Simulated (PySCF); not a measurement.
**At(2+) (astatine, charge +2): UHF calculation**

Configuration: [Xe] 4f14 5d10 6s2 6p3, high-spin 4S determinant. All numbers are calculated (PySCF 2.14, scalar relativity through the core potential, in def2-SVP with the def2 core potential (60 electrons) (4s4p2d, 26 functions)).

```json
{"Total energy": "-260.411489 hartree", "One-electron energy": "-437.6112 hartree", "Hartree (Coulomb) energy": "195.0729 hartree", "Exchange energy": "-17.8732 hartree", "⟨S²⟩": "3.7529", "⟨L²⟩": "0.000", "Sum of ⟨r⟩": "29.38 bohr", "Sum of ⟨r²⟩": "48.47 bohr²", "Time after the integrals": "0.05 s of wall time on 1 thread of Neoverse-V2 (shared host)"}
```

```tsv
shell	electrons	mean orbital energy (hartree)	rms radius, mean of both spins (bohr)
5s α	1	-8.52246	0.851
5s β	1	-8.49127	0.851
5p α	3	-5.80923	0.960
5p β	3	-5.78321	0.960
5d α	5	-2.52937	1.20
5d β	5	-2.50204	1.20
6s α	1	-1.68914	2.04
6s β	1	-1.42191	2.04
6p α	3	-1.05090	2.51
```

Energies and moments cover only the electrons outside the core potential. Spin-orbit coupling, which splits the p, d and f shells strongly at this Z, is absent. Spin-orbit coupling is strong in this species (close to jj coupling), so the high-spin LS determinant is a model state, not a physical level.
